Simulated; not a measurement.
All-electron atom: the fermium ion Fm4+ in [Rn] 5f10. Calculated with a radial shooting solver on a logarithmic mesh with Libxc functionals: non-relativistic Kohn-Sham, BLYP, spin-polarised, spherical densities, point nucleus; open shells are filled with parallel spins first (spin-orbit coupling, left out, can overturn this in heavy ions); relativity is left out, which matters for an element this heavy.

Local quantities along the radius. ELF = 1/(1 + alpha^2) is the electron localisation function; alpha = (tau - tau_W)/tau_unif compares the Pauli kinetic energy density with that of the uniform gas (summed over spins); s = |grad rho|/(2 (3 pi^2)^(1/3) rho^(4/3)) is the reduced gradient.

r (bohr),ELF,alpha,s
0.0005021,0.999,0.02346,0.3723
0.0006751,0.999,0.02458,0.3766
0.0009004,0.999,0.02611,0.3822
0.001211,0.999,0.02838,0.3901
0.001615,0.999,0.03165,0.4005
0.002171,0.999,0.03678,0.4152
0.002895,0.998,0.04475,0.4349
0.003893,0.997,0.05864,0.4628
0.005234,0.993,0.08428,0.5016
0.006981,0.982,0.1344,0.5525
0.009385,0.941,0.2496,0.6175
0.01252,0.791,0.5141,0.6726
0.01683,0.475,1.052,0.6390
0.02245,0.337,1.404,0.4369
0.03018,0.503,0.9938,0.2695
0.04057,0.695,0.6618,0.3111
0.05412,0.620,0.7829,0.4111
0.07276,0.397,1.232,0.3521
0.09704,0.523,0.9556,0.2200
0.1305,0.658,0.7206,0.3362
0.174,0.387,1.259,0.3760
0.234,0.515,0.9700,0.1702
0.3145,0.715,0.6310,0.3765
0.4195,0.328,1.432,0.5679
0.564,0.490,1.020,0.1934
0.7523,0.677,0.6908,0.4044
1.011,0.399,1.227,0.5722
1.349,0.471,1.060,0.5544
1.814,0.638,0.7530,0.9365
2.438,0.401,1.221,2.112
3.252,0.049,4.408,5.984
4.373,0.001,41.04,26.40

On this mesh the ELF has minima near r = 0.022, 0.073, 0.20, 0.48, 1.2 bohr, which separate the shells, and maxima near 0.041 (0.70), 0.13 (0.66), 0.31 (0.72), 0.65 (0.68), 1.8 (0.64).

The calculation behind this took 0.37 s of wall time on one thread (processor not recorded).
